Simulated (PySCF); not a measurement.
PySCF input (M06-2X/def2-TZVPD):

```python
from pyscf import gto, scf, dft

mol = gto.M(
    atom='''
    Al    0.00000000    0.00000000    0.00000000
    I    -0.00000000   -0.00000000   -2.36949799
    I     0.00000000    0.00000000    2.36949799
    ''',
    basis='def2-tzvpd',
    ecp='def2-tzvp',
    charge=1,
    spin=0,
    verbose=4,
)

mf = dft.RKS(mol, xc='m062x').density_fit(auxbasis='def2-universal-jkfit')
mf.grids.level = 4
mf.conv_tol = 1e-9
mf.max_cycle = 100
mf.max_memory = 1500
mf.kernel()
if not mf.converged:
    mf = mf.newton()
    mf.kernel(mf.make_rdm1())
mf.analyze()
```

End of the output:

```
Extra cycle  E= -837.501322829209  delta_E= -2.73e-12  |g|= 5.99e-06  |ddm|= 1.95e-05
converged SCF energy = -837.501322829209
**** SCF Summaries ****
Total Energy =                        -837.501322829208789
Nuclear Repulsion Energy =             214.953997707548183
One-electron Energy =                -1788.753593346477373
Two-electron Energy =                  736.298272809720515
Two-electron Coulomb Energy =          799.039535763784897
DFT Exchange-Correlation Energy =      -62.741262954064425
HOMO-LUMO gap [eV] =                     7.100397263990258
**** MO energy ****
MO #1   energy= -57.1570769510566  occ= 2
MO #2   energy= -7.31385683962336  occ= 2
MO #3   energy= -7.31385649862415  occ= 2
MO #4   energy= -5.3053870756984   occ= 2
MO #5   energy= -5.30538687051919  occ= 2
MO #6   energy= -5.29758676175849  occ= 2
MO #7   energy= -5.29758676175827  occ= 2
MO #8   energy= -5.29758552696332  occ= 2
MO #9   energy= -5.29758552696325  occ= 2
MO #10  energy= -4.68277020015118  occ= 2
MO #11  energy= -3.18636485218365  occ= 2
MO #12  energy= -3.18636485218353  occ= 2
MO #13  energy= -3.18299706972943  occ= 2
MO #14  energy= -2.27391202816318  occ= 2
MO #15  energy= -2.27390899815117  occ= 2
MO #16  energy= -2.27054300855768  occ= 2
MO #17  energy= -2.27054300855768  occ= 2
MO #18  energy= -2.27052991684601  occ= 2
MO #19  energy= -2.27052991684592  occ= 2
MO #20  energy= -2.2635429265708   occ= 2
MO #21  energy= -2.26353847172165  occ= 2
MO #22  energy= -2.26353637076628  occ= 2
MO #23  energy= -2.26353191632526  occ= 2
MO #24  energy= -0.996600347037379 occ= 2
MO #25  energy= -0.988396721656915 occ= 2
MO #26  energy= -0.663946170853642 occ= 2
MO #27  energy= -0.588419556673982 occ= 2
MO #28  energy= -0.545183063295192 occ= 2
MO #29  energy= -0.545183063295018 occ= 2
MO #30  energy= -0.53076249118281  occ= 2
MO #31  energy= -0.530762491182767 occ= 2
MO #32  energy= -0.26982770238621  occ= 0
MO #33  energy= -0.230632184545915 occ= 0
MO #34  energy= -0.230632184545845 occ= 0
MO #35  energy= -0.129408077507878 occ= 0
MO #36  energy= -0.101672971783763 occ= 0
MO #37  energy= -0.0971897913809099 occ= 0
MO #38  energy= -0.097188569158565 occ= 0
MO #39  energy= -0.0919950423127234 occ= 0
MO #40  energy= -0.091995042312703 occ= 0
MO #41  energy= -0.0809212482348503 occ= 0
MO #42  energy= -0.0718425733288865 occ= 0
MO #43  energy= -0.0718425733287702 occ= 0
MO #44  energy= -0.0625568224844756 occ= 0
MO #45  energy= -0.0413826874581437 occ= 0
MO #46  energy= -0.0413826874581012 occ= 0
MO #47  energy= -0.0315403498497525 occ= 0
MO #48  energy= -0.031540097534826 occ= 0
MO #49  energy= -0.018322110541537 occ= 0
MO #50  energy= -0.0119251791259805 occ= 0
MO #51  energy= 0.0232982019999438 occ= 0
MO #52  energy= 0.0293511947820806 occ= 0
MO #53  energy= 0.0293521383782198 occ= 0
MO #54  energy= 0.0294822258445053 occ= 0
MO #55  energy= 0.0294822258446178 occ= 0
MO #56  energy= 0.0314276549482696 occ= 0
MO #57  energy= 0.0349258620694078 occ= 0
MO #58  energy= 0.0349258620696986 occ= 0
MO #59  energy= 0.0573618893016453 occ= 0
MO #60  energy= 0.0573655845195309 occ= 0
MO #61  energy= 0.0698169152014385 occ= 0
MO #62  energy= 0.0846125215830197 occ= 0
MO #63  energy= 0.0846125215831156 occ= 0
MO #64  energy= 0.114269013040864  occ= 0
MO #65  energy= 0.114269013040892  occ= 0
MO #66  energy= 0.119957501955711  occ= 0
MO #67  energy= 0.163856458899503  occ= 0
MO #68  energy= 0.187275627640226  occ= 0
MO #69  energy= 0.187275627640325  occ= 0
MO #70  energy= 0.21315610094027   occ= 0
MO #71  energy= 0.213158602600126  occ= 0
MO #72  energy= 0.234144053686052  occ= 0
MO #73  energy= 0.252719434703413  occ= 0
MO #74  energy= 0.252719434703526  occ= 0
MO #75  energy= 0.253760117914011  occ= 0
MO #76  energy= 0.258015734436965  occ= 0
MO #77  energy= 0.258017819939221  occ= 0
MO #78  energy= 0.268443019953477  occ= 0
MO #79  energy= 0.268443019953654  occ= 0
MO #80  energy= 0.32491871180092   occ= 0
MO #81  energy= 0.368104026372203  occ= 0
MO #82  energy= 0.369989001774112  occ= 0
MO #83  energy= 0.369989001774127  occ= 0
MO #84  energy= 0.405904774771142  occ= 0
MO #85  energy= 0.490259709897785  occ= 0
MO #86  energy= 0.490263369942855  occ= 0
MO #87  energy= 0.511091758343324  occ= 0
MO #88  energy= 0.511091758343534  occ= 0
MO #89  energy= 0.555145969945806  occ= 0
MO #90  energy= 0.583503207986999  occ= 0
MO #91  energy= 0.583510397545133  occ= 0
MO #92  energy= 0.600554483319654  occ= 0
MO #93  energy= 0.600554483319804  occ= 0
MO #94  energy= 0.605103171838554  occ= 0
MO #95  energy= 0.642283083682749  occ= 0
MO #96  energy= 0.642283083682933  occ= 0
MO #97  energy= 0.735158681760759  occ= 0
MO #98  energy= 0.735158681760854  occ= 0
MO #99  energy= 0.744906992915015  occ= 0
MO #100 energy= 0.744912036154711  occ= 0
MO #101 energy= 0.744932609574538  occ= 0
MO #102 energy= 0.74493260957471   occ= 0
MO #103 energy= 0.83178083463045   occ= 0
MO #104 energy= 0.839177908392938  occ= 0
MO #105 energy= 0.871833988790757  occ= 0
MO #106 energy= 0.871833988790918  occ= 0
MO #107 energy= 0.874521276239047  occ= 0
[...]
```
